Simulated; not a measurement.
## MP2, SCS-MP2 and SOS-MP2 from spin components

System: AlCl₄ (SMILES [Cl][Al-]([Cl])([Cl])[Cl]), charge -1, singlet, at a GFN2-xTB geometry (such geometries of metal compounds can be far from the true shape). Level: the program with MP2/6-31G**. Sums are taken with unrounded values, so a last digit can differ.

Here is a job for the program.
Input:
```yaml
crystal:
  periodic: [false, false, false]
  atoms:
    - {symbol: Cl, position_ang: [-1.65839443, -0.37089430, -1.25730454]}
    - {symbol: Al, position_ang: [0.00000000, 0.00000000, 0.00000000]}
    - {symbol: Cl, position_ang: [0.00812152, 2.03452580, 0.57383638]}
    - {symbol: Cl, position_ang: [1.78590719, -0.44613033, -1.03930391]}
    - {symbol: Cl, position_ang: [-0.13563427, -1.21750117, 1.72277208]}
basis:
  gaussian:
    orbitals: 6-31G__.json
total_charge: -1
magnetization: {spin_polarized: false}
correlation: {method: mp2}
```
The basis file holds 6-31G** in the JSON format of the Basis Set Exchange.

It gave an SCF energy of -2080.226538 Eh, a same-spin correlation energy of -0.154121 Eh and an opposite-spin one of -0.413302 Eh.

Q: Work out the MP2, SCS-MP2 (6/5 and 1/3) and SOS-MP2 (1.3 and 0) correlation and total energies.

A: MP2: -0.413302 + (-0.154121) = -0.567423 Eh, total -2080.793961 Eh, as the program printed. SCS-MP2: 1.2 × (-0.413302) + (-0.154121)/3 = -0.547336 Eh, total -2080.773874 Eh. SOS-MP2: 1.3 × (-0.413302) = -0.537293 Eh, total -2080.763831 Eh. Opposite spins carry 73 % of the MP2 correlation; same-spin pairs are already kept apart by exchange.
